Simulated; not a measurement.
Program: an electronic-structure code. Geometries: PBE0-D4/def2-TZVP. ΔE: electronic, gas phase. CCSD(T)/CBS adds triple-zeta CCSD(T) − MP2 to the extrapolated MP2 energy (def2 sets, frozen cores). This one scheme is used for every species. DFT in def2-TZVPP. B3LYP here is the variant with VWN-RPA as its local correlation; programs differ in this. Each species was taken in one conformer, which may not be the lowest.

`CN[Si](O)(F)Cl` + CH₃OH → `CN[Si](F)(Cl)OC` + H₂O  (ligand exchange at the Si–O bond)

(1) Is it downhill or uphill in electronic energy at CCSD(T)/CBS, and by how much? (Estimate.)

(2) What do these levels give: B3LYP-D4, r2SCAN, CCSD/def2-TZVPP, CCSD(T)/def2-TZVPP, MP2/CBS(def2), CCSD/CBS(def2)? (Best estimate.)

Largest T1 diagnostic among the species: 0.010.

Answers

(1) Computed: Downhill: ΔE = -5.3 kJ/mol.

(2) The program gave: B3LYP-D4 -4.2, r2SCAN 0.6, CCSD/def2-TZVPP -2.7, CCSD(T)/def2-TZVPP -3.8, MP2/CBS(def2) -6.3, CCSD/CBS(def2) -4.3 kJ/mol.

In def2-TZVPP, CCSD(T) changes the Hartree–Fock value by −6.4 kJ/mol (the triples alone add −1.0 kJ/mol) and MP2 changes it by −7.4 kJ/mol. The D4 term adds −7.2 kJ/mol with B3LYP and −4.4 kJ/mol with PBE0; it sums over pairs of atoms, weighted by their polarisabilities, and B3LYP, whose exchange is more repulsive, gets the larger term.

Wall-clock times of runs on species here: PBE0-D4/def2-TZVP relaxation (4 runs), 0.8 to 47 s each. They ran on 2 to 4 threads of AMD EPYC 7R13 or Arm Neoverse V2 (where recorded), plus one NVIDIA H100 GPU for one of the runs. Some shared hosts and GPUs; development build.
